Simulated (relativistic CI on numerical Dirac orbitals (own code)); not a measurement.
## What each ingredient does to the levels of At LXVI

Base calculation: Dirac-Coulomb-Breit CI, KLI orbitals optimised for each configuration, a model potential for QED, unscaled Slater integrals.

Configurations in the expansion (outside the closed core [Ne]): 3s²3p⁶3d², 3s²3p⁵3d³, 3s3p⁶3d³, 3s²3p⁶3d4s, 3s²3p⁶3d4p, 3s²3p⁶3d4d, 3s²3p⁵3d²4s, 3s²3p⁶3d4f, 3s²3p⁵3d²4p, 3s²3p⁵3d²4d, 3s3p⁶3d²4s, 3s²3p⁶4s², 3p⁶3d³4p, 3s²3p⁶4s4p, 3s3p⁶3d²4p, 3s²3p⁶3d5s, 3s²3p⁶3d5d, 3s²3p⁶3d5g, 3p⁶3d⁴, 3p⁵3d⁵, 3p⁵3d⁴4s, 3p⁶3d³4s, 3p⁵3d³4s², 3s²3p⁶4s4d, 3s²3p⁵4s²4d, 3s²3p⁶4p², 3s²3p⁵4s4p², 3s3p⁶3d4s², 3s3p⁶4s²4p, 3s3p⁶4s²4d. Double excitations out of closed p, d and f shells are left out; levels of such configurations are missing from the list, as are those of other unlisted configurations, and high levels can miss mixing partners. These lack a partner that the ground configuration has and come out too high: 3s²3p⁵3d²4p, 3s²3p⁵3d²4d.

Variants: (1) QED terms removed; (2) only the first configuration. Shifts of the energy above 3s²3p⁶3d² ³F2, in eV, for the lowest level and the first level of each name with at least 55 % of one term (blank where a level changes its place among those of its configuration and J or its character, or is not in the variant):

```
         Level     Base    Δ(1)    Δ(2)
 3s²3p⁶3d² ³F2    0.000   0.000   0.000
 3s²3p⁶3d² ³P0   29.686  -0.001  +0.313
 3s²3p⁶3d² ³F3  140.766  -0.351  -0.116
 3s²3p⁶3d² ¹G4  157.555  -0.353  -0.040
 3s²3p⁶3d² ³P1  159.967  -0.348  +0.353
 3s²3p⁶3d² ³F4  291.210  -0.701  -0.097
 3s²3p⁶3d² ¹S0  331.933  -0.696  +0.178
3s²3p⁵3d³ ³I°7  619.223  +0.857        
3s²3p⁵3d³ ³P°1  621.781  +0.858
```

At this charge energies of transitions that change n are usually good to better than 1 %, and those within a shell (Δn = 0) to a few per cent.

Ionisation energy from the two ground configurations alone: base 7408.12 eV. The NIST ASD value (theoretical) is 7410 eV.

LS names give the leading component of a level, which can be under half, so a name can repeat, a term be missing and a line seem to break the LS rules.

Cost: 3 timed runs behind this needed 0.05 to 3.1 s of wall time each, on one thread of Arm Neoverse V1. The hosts were shared with other jobs.
